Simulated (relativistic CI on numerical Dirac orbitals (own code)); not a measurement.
Energy levels of Mc98+

These numbers are calculated, not measured: Dirac-Coulomb-Breit CI, separate exchange-only KLI orbitals for each configuration, model QED (radiative potential, 1s self-energy scaled to tabulated hydrogen-like ionisation energies up to Z = 110 and extrapolated), unscaled Slater integrals (own radial code, finite nucleus).

Configuration list (outside the closed core [Ne]): 3s2.3p5, 3s2.3p4.3d, 3s.3p6, 3s.3p5.3d, 3s.3p4.3d2, 3p6.3d, 3s2.3p4.4s, 3s2.3p3.3d.4p, 3s2.3p4.4p, 3s.3p4.3d.4s, 3s2.3p4.4d, 3s2.3p4.4f, 3p6.4s, 3s2.3p3.3d.4s, 3s2.3p2.3d2.4s, 3s.3p3.3d2.4s, 3s2.3p2.3d.4s2, 3s2.3p2.3d.4s.4p, 3s2.3p2.3d.4s.4d. Double excitations out of closed p, d and f shells are left out; levels of such configurations are missing from the list, as are those of other unlisted configurations, and high levels can miss mixing partners.

The lowest level is 3s2.3p5 2P°_3/2, with 100 % of that term; Hund's rules for 3s2.3p5 give 2P° with J = 3/2, in agreement.

```csv
No.,Configuration,Term,J,E (10³ cm⁻¹),%,Next component (%),jj configuration (%)
1,3s2.3p5,2P°,3/2,0.0,100,,3p3/2^3 (100)
2,3s2.3p4.3d,2D,3/2,3366.2,34,33 4D,3p3/2^2 3d3/2 (100)
3,3s2.3p4.3d,4D,5/2,3462.1,30,29 2F,3p3/2^2 3d3/2 (100)
4,3s2.3p4.3d,2F,7/2,3466.4,38,30 2G,3p3/2^2 3d3/2 (100)
5,3s2.3p4.3d,4P,1/2,3477.9,54,23 2P,3p3/2^2 3d3/2 (100)
6,3s2.3p4.3d,2D,3/2,3790.3,66,18 4F,3p3/2^2 3d3/2 (100)
7,3s2.3p4.3d,2F,7/2,8212.5,50,40 4D,3p3/2^2 3d5/2 (100)
8,3s2.3p4.3d,4F,9/2,8228.6,67,33 2G,3p3/2^2 3d5/2 (100)
9,3s2.3p4.3d,2P,1/2,8387.9,65,21 2S,3p3/2^2 3d5/2 (100)
10,3s2.3p4.3d,2D,5/2,8665.9,56,22 4P,3p3/2^2 3d5/2 (100)
11,3s2.3p4.3d,2P,3/2,8770.5,46,33 2D,3p3/2^2 3d5/2 (100)
12,3s2.3p4.3d,2D,5/2,8831.9,66,19 4D,3p3/2^2 3d5/2 (100)
13,3s2.3p5,2P°,1/2,27768.4,100,,3p1/2 3p3/2^4 (100)
14,3s.3p6,2S,1/2,30725.0,60,13 3s2.3p4.3d 4D,3s (60)
15,3s2.3p4.3d,4D,1/2,30982.4,67,14 3s.3p6 2S,3p1/2 3p3/2^3 3d3/2 (85)
16,3s2.3p4.3d,4F,3/2,31088.8,38,29 4D,3p1/2 3p3/2^3 3d3/2 (100)
17,3s2.3p4.3d,2G,7/2,31156.8,60,24 2F,3p1/2 3p3/2^3 3d3/2 (100)
18,3s2.3p4.3d,4F,5/2,31165.1,50,38 2F,3p1/2 3p3/2^3 3d3/2 (100)
19,3s2.3p4.3d,2D,5/2,31684.2,40,32 2F,3p1/2 3p3/2^3 3d3/2 (100)
20,3s2.3p4.3d,2D,3/2,31749.9,35,32 2P,3p1/2 3p3/2^3 3d3/2 (100)
21,3s2.3p4.3d,2P,1/2,31938.3,32,25 3s.3p6 2S,3p1/2 3p3/2^3 3d3/2 (75)
22,3s.3p5.3d,4P°,1/2,34145.1,86,11 4D°,3s 3p3/2^3 3d3/2 (100)
23,3s.3p5.3d,4P°,3/2,34302.0,44,41 4D°,3s 3p3/2^3 3d3/2 (100)
24,3s.3p5.3d,2F°,7/2,34373.0,50,43 4F°,3s 3p3/2^3 3d3/2 (100)
25,3s.3p5.3d,4D°,5/2,34373.7,39,28 4F°,3s 3p3/2^3 3d3/2 (100)
26,3s.3p5.3d,2P°,1/2,34850.4,70,29 4D°,3s 3p3/2^3 3d3/2 (100)
27,3s.3p5.3d,2F°,5/2,34853.6,63,18 2D°,3s 3p3/2^3 3d3/2 (100)
28,3s.3p5.3d,2D°,3/2,34918.2,58,15 2P°,3s 3p3/2^3 3d3/2 (100)
29,3s2.3p4.3d,4D,7/2,35864.5,48,36 4F,3p1/2 3p3/2^3 3d5/2 (100)
30,3s2.3p4.3d,2P,3/2,35998.4,50,21 4P,3p1/2 3p3/2^3 3d5/2 (100)
31,3s2.3p4.3d,2G,9/2,36017.6,67,33 4F,3p1/2 3p3/2^3 3d5/2 (100)
32,3s2.3p4.3d,2F,5/2,36053.0,45,21 2D,3p1/2 3p3/2^3 3d5/2 (100)
33,3s2.3p4.3d,2D,5/2,36137.3,46,38 4P,3p1/2 3p3/2^3 3d5/2 (100)
34,3s2.3p4.3d,2F,7/2,36238.8,72,17 4F,3p1/2 3p3/2^3 3d5/2 (100)
35,3s2.3p4.3d,2D,3/2,36606.3,61,21 2P,3p1/2 3p3/2^3 3d5/2 (99)
36,3s2.3p4.3d,2P,1/2,36660.0,57,37 2S,3p1/2 3p3/2^3 3d5/2 (99)
37,3s.3p4.3d2,6D,1/2,37433.6,41,34 4P,3s 3p3/2^2 3d3/2^2 (100)
38,3s.3p4.3d2,6D,3/2,37540.0,28,21 4D,3s 3p3/2^2 3d3/2^2 (99)
39,3s.3p4.3d2,4F,5/2,37581.7,20,18 6F,3s 3p3/2^2 3d3/2^2 (99)
40,3s.3p4.3d2,4F,7/2,37589.7,21,17 4G,3s 3p3/2^2 3d3/2^2 (100)
41,3s.3p4.3d2,2G,9/2,37694.7,24,23 4F,3s 3p3/2^2 3d3/2^2 (100)
42,3s.3p4.3d2,4P,5/2,37960.4,31,20 2D,3s 3p3/2^2 3d3/2^2 (99)
43,3s.3p4.3d2,4F,3/2,38073.0,57,22 2D,3s 3p3/2^2 3d3/2^2 (100)
44,3s.3p4.3d2,4D,1/2,38233.0,47,31 2P,3s 3p3/2^2 3d3/2^2 (100)
45,3s.3p4.3d2,2G,7/2,38265.4,32,20 2F,3s 3p3/2^2 3d3/2^2 (100)
46,3s.3p4.3d2,2F,5/2,38274.0,24,21 4F,3s 3p3/2^2 3d3/2^2 (100)
47,3s.3p4.3d2,2F,5/2,38287.3,29,21 4F,3s 3p3/2^2 3d3/2^2 (100)
48,3s.3p4.3d2,4F,3/2,38330.6,29,26 2D,3s 3p3/2^2 3d3/2^2 (99)
49,3s.3p4.3d2,4P,1/2,38643.7,40,23 2S,3s 3p3/2^2 3d3/2^2 (99)
50,3s.3p4.3d2,2P,3/2,38679.7,25,25 2D,3s 3p3/2^2 3d3/2^2 (100)
51,3s.3p5.3d,4F°,9/2,39000.0,100,,3s 3p3/2^3 3d5/2 (100)
52,3s.3p5.3d,2D°,5/2,39240.1,45,38 4P°,3s 3p3/2^3 3d5/2 (100)
53,3s.3p5.3d,4D°,7/2,39291.9,62,31 2F°,3s 3p3/2^3 3d5/2 (100)
54,3s.3p5.3d,2D°,3/2,39464.9,49,32 2P°,3s 3p3/2^3 3d5/2 (100)
55,3s.3p5.3d,2F°,7/2,39702.6,74,17 4F°,3s 3p3/2^3 3d5/2 (100)
56,3s.3p5.3d,2D°,5/2,39845.6,60,25 2F°,3s 3p3/2^3 3d5/2 (100)
57,3s.3p5.3d,2P°,1/2,39880.5,79,13 4D°,3s 3p3/2^3 3d5/2 (100)
58,3s.3p5.3d,2P°,3/2,40047.8,68,13 4P°,3s 3p3/2^3 3d5/2 (100)
59,3s.3p4.3d2,6F,9/2,42222.8,29,19 4G,3s 3p3/2^2 3d3/2 3d5/2 (100)
60,3s.3p4.3d2,6G,11/2,42259.8,37,27 4G,3s 3p3/2^2 3d3/2 3d5/2 (100)
61,3s.3p4.3d2,6F,7/2,42318.8,22,20 4D,3s 3p3/2^2 3d3/2 3d5/2 (100)
62,3s.3p4.3d2,4P,5/2,42364.4,25,19 4D,3s 3p3/2^2 3d3/2 3d5/2 (100)
63,3s.3p4.3d2,6D,7/2,42402.4,31,22 4D,3s 3p3/2^2 3d3/2 3d5/2 (100)
64,3s.3p4.3d2,6D,9/2,42422.0,28,27 4F,3s 3p3/2^2 3d3/2 3d5/2 (100)
65,3s.3p4.3d2,4H,13/2,42475.1,59,25 2I,3s 3p3/2^2 3d3/2 3d5/2 (100)
66,3s.3p4.3d2,4G,11/2,42500.6,44,24 2H,3s 3p3/2^2 3d3/2 3d5/2 (100)
67,3s.3p4.3d2,4F,3/2,42683.2,40,32 2D,3s 3p3/2^2 3d3/2 3d5/2 (99)
68,3s.3p4.3d2,4D,1/2,42691.3,65,17 2P,3s 3p3/2^2 3d3/2 3d5/2 (100)
69,3s.3p4.3d2,4F,5/2,42789.7,21,20 2F,3s 3p3/2^2 3d3/2 3d5/2 (99)
70,3s.3p4.3d2,4D,3/2,42840.4,34,20 2D,3s 3p3/2^2 3d3/2 3d5/2 (100)
```

Energies count from the lowest computed level; ° marks odd parity. Filled j subshells are mostly left out of the jj labels.

The mean weight of the leading LS term, summed over parents, in these 70 levels is 49 %, and that of the leading jj configuration (from the same eigenvectors) 99 %, so jj coupling describes them better and the LS labels are nominal.

At this charge energies of transitions that change n are usually good to better than 1 %, and those within a shell (Δn = 0) to a few per cent.

LS names give the leading component of a level, which can be under half, so a name can repeat, a term be missing and a line seem to break the LS rules.

Run time: the calculation behind this took 1.5 s (wall time) on one thread of Arm Neoverse V1. The host was shared with other jobs.
